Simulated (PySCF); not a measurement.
C5H5O2 (charge -1).
Numbering: `[O:1]=[C:2]([O-:3])[C@@H:4]1[C@@H:5]2[CH2:6][C@H:7]12` (hydrogens: H8 on C4; H9 on C5; H10, H11 on C6; H12 on C7)

Structure optimised with GFN2-xTB, isolated species.

(1) List the bond lengths, angles and torsions at this level.

Answers

(1) 
| bond | length (Å) |
| --- | --- |
| O1=C2 | 1.238 |
| C2–O3 | 1.240 |
| C2–C4 | 1.573 |
| C4–C5, C4–C7 | 1.504 |
| C5–C6, C6–C7 | 1.497 |
| C5–C7 | 1.483 |
| C4–H8 | 1.094 |
| C5–H9, C7–H12 | 1.075 |
| C6–H10 | 1.081 |
| C6–H11 | 1.090 |

Bonds in one row agree within 0.01 Å and their mean is given. A selection of angles:
| angle | degrees |
| --- | --- |
| O1–C2–O3 | 128.8 |
| O1–C2–C4 | 118.4 |
| O3–C2–C4 | 112.8 |
| C2–C4–C5 | 126.4 |
| C2–C4–C7 | 124.1 |
| C2–C4–H8 | 109.6 |
| C5–C4–C7 | 59.1 |
| C5–C4–H8 | 115.1 |
| C7–C4–H8 | 114.3 |
| C4–C5–C6 | 97.3 |
| C4–C5–C7 | 60.5 |
| C4–C5–H9 | 131.8 |
| C6–C5–C7 | 60.2 |
| C6–C5–H9 | 130.4 |
| C7–C5–H9 | 132.4 |
| C5–C6–C7 | 59.4 |
| C5–C6–H10 | 117.9 |
| C5–C6–H11 | 117.6 |
| C7–C6–H10 | 118.5 |
| H10–C6–H11 | 114.9 |
| C5–C7–H12 | 132.9 |

Torsions: O1–C2–C4–C5 14° (synperiplanar); C2–C4–C5–C6 -62° (synclinal); C4–C5–C6–C7 -50° (synclinal); C5–C6–C7–C4 50° (synclinal); C2–C4–C7–C6 66° (synclinal); C4–C5–C7–C6 119° (anticlinal).

The 6 C–C bonds span 1.483 Å (C5–C7, drawn single) to 1.573 Å (C2–C4, drawn single), a spread of 0.090 Å. The 3-membered ring C4–C5–C7 has internal angles of 59.1° to 60.5°. C2 (carboxylate carbon) is planar (angles 128.8°, 118.4° and 112.8°, sum 360.0°, 0.00 Å off the plane of its three neighbours). The 3-membered ring C5–C6–C7 has internal angles of 59.4° to 60.3°. Of the pairs four or more bonds apart, O1···H10 is among the closest relative to their van der Waals radii: 2.17 Å, 80 % of the sum of Bondi's values.

Point group: C1 (no symmetry element, even within 0.4 Å). Not checked by GFN2-xTB frequencies.

One conformer stands for the species.

The numbers are calculated, not measured.

Cost: the TDDFT B3LYP/def2-SVPD run behind this (12 atoms in its input) took 34 s (wall time) on one thread of AMD EPYC 7R43, with a peak memory of 0.74 GiB. The host was shared with other jobs.
